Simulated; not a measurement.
Q: Spin polarisation of the 5s1 shell in Sr+. Start: [Kr] 5s(up 0.5, down 0.5); electrons of 5s are moved from spin down to spin up, other shells keep equal spins. All-electron calculation, non-relativistic Kohn-Sham, PBE, spin-polarised, spherical densities, point nucleus. Program: a radial shooting solver on a logarithmic mesh with Libxc functionals. Estimate the energy gained and the exchange splitting at a moment of 0.75 Bohr magnetons.

A: At moment 0.75 the spin-polarisation energy is -0.100 eV and the 5s exchange splitting 0.526 eV, that is 0.701 eV per Bohr magneton; E = -I m^2/4 would give I = 0.708 eV.

Of two timed runs behind this, the shorter needed 0.11 s of wall time and the longer 0.12 s, on one thread (processor not recorded).
